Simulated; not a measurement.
Start from `CB(C)F` and change one element to get `[CH3][Al]([CH3])[F]`.

PBE0-D4/def2-TZVP geometries, multiplicity 1.

```csv
property,`CB(C)F`
LUMO energy (B3LYP/def2-TZVPP) / eV,-0.14
zero-point energy (PBE0-D4/def2-TZVP) / kJ/mol,208.5
LUMO energy (ωB97M-V/def2-TZVPP) / eV,1.97
HOMO energy (B3LYP/def2-TZVPP) / eV,-8.49
LUMO energy (PBE/def2-TZVPP) / eV,-0.93
HOMO–LUMO gap (B3LYP/def2-TZVPP) / eV,8.35
```

(1) Give the same properties after the change, and the shifts. (Estimate.)

## Answers

(1) The program gave:
```tsv
property	`[CH3][Al]([CH3])[F]`	shift
LUMO energy (B3LYP/def2-TZVPP) / eV	-0.53	-0.39
zero-point energy (PBE0-D4/def2-TZVP) / kJ/mol	192.2	-16.3
LUMO energy (ωB97M-V/def2-TZVPP) / eV	1.25	-0.72
HOMO energy (B3LYP/def2-TZVPP) / eV	-7.70	0.79
LUMO energy (PBE/def2-TZVPP) / eV	-1.06	-0.13
HOMO–LUMO gap (B3LYP/def2-TZVPP) / eV	7.17	-1.18
```

With PBE0 the HOMO rises by 0.77 eV and the LUMO falls by 0.39 eV, so the gap narrows by about 1.16 eV. PBE moves the HOMO by 0.55 eV and ωB97M-V by 0.88 eV.

B3LYP here is the variant with VWN-RPA as its local correlation; programs differ in this.

Wall times of runs on species here (10 atoms): PBE0-D4/def2-TZVPP single point (2 runs), 1.4 to 3.5 s each; PBE0-D4/def2-TZVP vibrational analysis (2 runs), 57 s to 2.5 min each. They ran on 2 to 4 threads of Arm Neoverse V2 (where recorded). Some hosts were shared with other jobs. The program was a development build.
